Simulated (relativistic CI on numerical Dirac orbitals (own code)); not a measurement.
## Level scheme of Cm XLVIII

Calculated at this level of theory: Dirac-Coulomb-Breit CI, separate exchange-only KLI orbitals for each configuration, model QED, unscaled Slater integrals (own radial code, finite nucleus).

CI space (outside the closed core [Ar] 3d10): 4s²4p⁶4d¹⁰4f³, 4s²4p⁶4d⁹4f⁴, 4s²4p⁶4d¹⁰4f²5s, 4s²4p⁵4d¹⁰4f⁴, 4s²4p⁶4d¹⁰4f²5p, 4s²4p⁶4d¹⁰4f5s², 4s²4p⁴4d¹⁰4f⁵, 4s4p⁶4d¹⁰4f⁴, 4s²4p⁶4d¹⁰4f5s5p, 4s²4p⁶4d¹⁰4f²5d, 4s²4p⁶4d⁹4f³5s, 4s²4p⁶4d¹⁰4f5p², 4s²4p⁶4d¹⁰4f5s5d, 4s²4p⁶4d⁹4f²5s², 4s²4p⁶4d¹⁰4f²5f, 4s²4p⁶4d⁹4f³5p, 4p⁶4d¹⁰4f⁵, 4s²4p⁶4d¹⁰4f5p5d, 4s²4p⁶4d¹⁰4f²5g, 4s²4p⁶4d¹⁰4f²6s, 4s²4p⁶4d¹⁰4f5d², 4s²4p⁵4d¹⁰4f³5s, 4s²4p⁵4d¹⁰4f²5s², 4s²4p⁶4d¹⁰4f²6p, 4s²4p⁶4d¹⁰4f²6d, 4s²4p⁶4d¹⁰4f²6g, 4s²4p⁶4d¹⁰4f²7s, 4s4p⁶4d¹⁰4f²5s², 4p⁶4d¹⁰4f⁴5s. Levels of other configurations are missing.

```csv
No.,Configuration,Term,J,E (cm⁻¹),%,Next component (%),Lifetime (s),jj configuration (%)
41,4s²4p⁶4d¹⁰4f³,²F°,7/2,645392,66,21 ²G°,4.91e-06,4f7/2^3 (86)
42,4s²4p⁶4d⁹4f⁴,⁴H,9/2,2553617,22,15 ⁶I,3.94e-10,4d5/2^5 4f5/2^4 (92)
43,4s²4p⁶4d⁹4f⁴,⁴H,7/2,2567719,21,19 ⁶H,5.08e-10,4d5/2^5 4f5/2^4 (86)
44,4s²4p⁶4d⁹4f⁴,⁴I,11/2,2590903,20,15 ⁶K,7.54e-10,4d5/2^5 4f5/2^4 (89)
45,4s²4p⁶4d⁹4f⁴,⁶H,5/2,2591640,26,22 ⁴G,4.51e-10,4d5/2^5 4f5/2^4 (85)
46,4s²4p⁶4d⁹4f⁴,⁶G,3/2,2601698,46,30 ⁴F,1.05e-09,4d5/2^5 4f5/2^4 (84)
47,4s²4p⁶4d⁹4f⁴,⁴P,1/2,2613340,36,19 ⁴D,3.52e-10,4d5/2^5 4f5/2^4 (92)
48,4s²4p⁶4d⁹4f⁴,⁴D,3/2,2622955,20,13 ⁴F,9.45e-10,4d5/2^5 4f5/2^4 (87)
49,4s²4p⁶4d⁹4f⁴,⁴L,13/2,2629174,20,19 ⁴K,2.38e-09,4d5/2^5 4f5/2^4 (88)
50,4s²4p⁶4d⁹4f⁴,⁴D,5/2,2633677,18,15 ⁴F,3.94e-10,4d5/2^5 4f5/2^4 (91)
51,4s²4p⁶4d⁹4f⁴,⁴H,9/2,2652169,16,16 ²G,7.55e-10,4d5/2^5 4f5/2^4 (84)
52,4s²4p⁶4d⁹4f⁴,⁶I,11/2,2668293,26,23 ⁶H,3.43e-10,4d5/2^5 4f5/2^3 4f7/2 (88)
53,4s²4p⁶4d⁹4f⁴,⁴F,7/2,2682874,17,14 ⁴G,5.97e-10,4d5/2^5 4f5/2^4 (81)
54,4s²4p⁶4d⁹4f⁴,⁶H,9/2,2690670,28,12 ⁴F,2.60e-10,4d5/2^5 4f5/2^3 4f7/2 (83)
55,4s²4p⁶4d⁹4f⁴,⁶I,13/2,2692184,28,23 ⁶K,5.92e-10,4d5/2^5 4f5/2^3 4f7/2 (83)
56,4s²4p⁶4d⁹4f⁴,⁴I,9/2,2701237,28,14 ²H,2.93e-10,4d5/2^5 4f5/2^3 4f7/2 (93)
57,4s²4p⁶4d⁹4f⁴,⁶P,3/2,2703932,33,25 ⁶D,5.47e-10,4d5/2^5 4f5/2^3 4f7/2 (91)
58,4s²4p⁶4d⁹4f⁴,⁶F,5/2,2707846,29,20 ⁶D,3.40e-10,4d5/2^5 4f5/2^3 4f7/2 (90)
59,4s²4p⁶4d⁹4f⁴,⁶F,7/2,2708137,20,18 ⁴F,2.43e-10,4d5/2^5 4f5/2^3 4f7/2 (81)
60,4s²4p⁶4d⁹4f⁴,⁶K,15/2,2714632,21,20 ⁴K,8.03e-10,4d5/2^5 4f5/2^3 4f7/2 (87)
61,4s²4p⁶4d⁹4f⁴,⁶G,7/2,2717393,23,22 ⁴H,8.32e-11,4d5/2^5 4f5/2^3 4f7/2 (91)
62,4s²4p⁶4d⁹4f⁴,⁴G,5/2,2720058,24,22 ⁶H,1.87e-10,4d5/2^5 4f5/2^3 4f7/2 (89)
63,4s²4p⁶4d⁹4f⁴,⁴I,13/2,2726572,20,17 ⁶H,3.37e-10,4d5/2^5 4f5/2^3 4f7/2 (88)
64,4s²4p⁶4d⁹4f⁴,⁴K,11/2,2729928,37,12 ⁴I,4.20e-10,4d5/2^5 4f5/2^3 4f7/2 (94)
65,4s²4p⁶4d⁹4f⁴,⁴H,7/2,2732886,36,19 ²G,1.78e-10,4d5/2^5 4f5/2^3 4f7/2 (91)
66,4s²4p⁶4d⁹4f⁴,⁴L,17/2,2735763,25,17 ⁴M,3.21e-10,4d5/2^5 4f5/2^3 4f7/2 (88)
67,4s²4p⁶4d⁹4f⁴,⁴M,19/2,2742344,26,17 ²M,1.14e-08,4d5/2^5 4f5/2^3 4f7/2 (94)
68,4s²4p⁶4d⁹4f⁴,⁶G,5/2,2742525,24,21 ⁴D,3.30e-10,4d5/2^5 4f5/2^3 4f7/2 (84)
69,4s²4p⁶4d⁹4f⁴,⁴D,1/2,2745637,30,29 ⁶F,9.29e-11,4d5/2^5 4f5/2^3 4f7/2 (93)
70,4s²4p⁶4d⁹4f⁴,⁴G,11/2,2745656,20,13 ⁴I,3.87e-10,4d5/2^5 4f5/2^3 4f7/2 (87)
71,4s²4p⁶4d⁹4f⁴,²N,21/2,2746623,29,23 ⁴M,,4d5/2^5 4f5/2^3 4f7/2 (96)
72,4s²4p⁶4d⁹4f⁴,⁴L,15/2,2746924,27,22 ⁴K,1.26e-09,4d5/2^5 4f5/2^3 4f7/2 (90)
73,4s²4p⁶4d⁹4f⁴,⁴D,7/2,2747392,25,24 ⁶D,2.62e-10,4d5/2^5 4f5/2^3 4f7/2 (91)
74,4s²4p⁶4d⁹4f⁴,⁴L,13/2,2748632,28,26 ²K,9.28e-10,4d5/2^5 4f5/2^3 4f7/2 (92)
75,4s²4p⁶4d⁹4f⁴,⁴I,9/2,2750003,26,22 ²H,4.12e-10,4d5/2^5 4f5/2^3 4f7/2 (89)
76,4s²4p⁶4d⁹4f⁴,⁴I,15/2,2750556,26,19 ²K,4.25e-10,4d5/2^5 4f5/2^3 4f7/2 (86)
77,4s²4p⁶4d⁹4f⁴,²D,3/2,2751517,20,19 ⁴D,1.44e-10,4d5/2^5 4f5/2^3 4f7/2 (88)
78,4s²4p⁶4d⁹4f⁴,⁴H,11/2,2753604,20,19 ⁶H,3.48e-10,4d5/2^5 4f5/2^3 4f7/2 (85)
79,4s²4p⁶4d⁹4f⁴,²F,7/2,2754328,16,16 ⁶G,1.80e-10,4d5/2^5 4f5/2^3 4f7/2 (87)
80,4s²4p⁶4d⁹4f⁴,⁴G,5/2,2756214,18,15 ⁴D,3.13e-10,4d5/2^5 4f5/2^3 4f7/2 (80)
81,4s²4p⁶4d⁹4f⁴,⁴D,3/2,2761733,23,19 ⁶F,9.51e-11,4d5/2^5 4f5/2^3 4f7/2 (93)
82,4s²4p⁶4d⁹4f⁴,⁴H,13/2,2768082,19,17 ⁴L,1.47e-09,4d5/2^5 4f5/2^3 4f7/2 (91)
83,4s²4p⁶4d⁹4f⁴,⁴H,9/2,2769373,17,15 ⁶G,3.88e-10,4d5/2^5 4f5/2^3 4f7/2 (85)
84,4s²4p⁶4d⁹4f⁴,²F,5/2,2769895,18,16 ⁶D,2.66e-10,4d5/2^5 4f5/2^3 4f7/2 (84)
85,4s²4p⁶4d⁹4f⁴,⁴H,11/2,2770284,18,17 ⁴I,5.11e-10,4d5/2^5 4f5/2^3 4f7/2 (93)
```

Energies count from the lowest computed level; ° marks odd parity; lifetimes are radiative, by E1, M1, E2, M2 decay to levels of this space only. Filled j subshells are mostly left out of the jj labels.

The mean weight of the leading LS term, summed over parents, in these 45 levels is 25 %, and that of the leading jj configuration (from the same eigenvectors) 88 %, so jj coupling describes them better and the LS labels are nominal.

At this charge energies of transitions that change n are usually good to better than 1 %, and those within a shell (Δn = 0) to a few per cent.

LS names give the leading component of a level, which can be under half, so a name can repeat, a term be missing and a line seem to break the LS rules.

The run behind this took 13 s on one thread (processor not recorded).
